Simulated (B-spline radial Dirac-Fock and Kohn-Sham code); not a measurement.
Level of theory: ΔSCF Dirac-Fock with Breit, self-energy and vacuum polarisation, finite nucleus, configuration average; a B-spline atomic structure program. Free neutral atoms.

Q: Order these X-ray lines by photon energy, lowest first.
A. At Lℓ
B. Hf Lβ6
C. Re Lβ1
D. Xe Lα1
E. Lu Lβ1
F. V Kα2

A: D (4110.7 eV), F (4943.8 eV), E (8709.0 eV), B (9017.9 eV), A (9887.3 eV), C (10008.8 eV).

Values without a named source are computed, but for edge energies of neutral atoms, which are taken from tables.
